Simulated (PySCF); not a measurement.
Ga(OH)(SeH)2 (GaH3OSe2), SMILES [SeH][Ga]([SeH])[OH]. Atoms are numbered in the order given.

```xyz
7

Ga    -0.5466     0.0040     0.0000
O     -2.3314     0.1252     0.0000
H     -2.8127    -0.7119     0.0000
Se     0.5060    -2.0933     0.0000
H      1.8470    -1.4781     0.0000
Se     0.5148     2.0817     0.0000
H      1.8548     1.4626     0.0000
```
Charge 0, spin multiplicity 1.

Geometry optimised at B3LYP-D3(BJ)/def2-SVP. One conformer was computed; it need not be the lowest.

Level of theory: PBE/def2-TZVP (PySCF).

ESP charges are fitted to the potential on shells at 1.4 to 2.0 van der Waals radii. Atomic charges (e):

```tsv
atom	IAO	ESP fit	Löwdin	meta-Löwdin	Mulliken
Ga1	0.59	0.30	-0.36	0.52	0.44
O2	-0.72	?	-0.18	-0.67	-0.49
H3	0.36	0.39	0.17	0.34	0.30
Se4	-0.20	?	0.11	-0.20	-0.26
H5	0.08	?	0.07	0.09	0.13
Se6	-0.18	?	0.13	-0.17	-0.25
H7	0.07	?	0.06	0.08	0.12
```

Q: What belongs in the gaps? (Estimate from the structure and the level; the computed values follow.)

A: 
- O2, ESP fit: -0.53
- Se4, ESP fit: -0.22
- H5, ESP fit: 0.12
- Se6, ESP fit: -0.16
- H7, ESP fit: 0.10
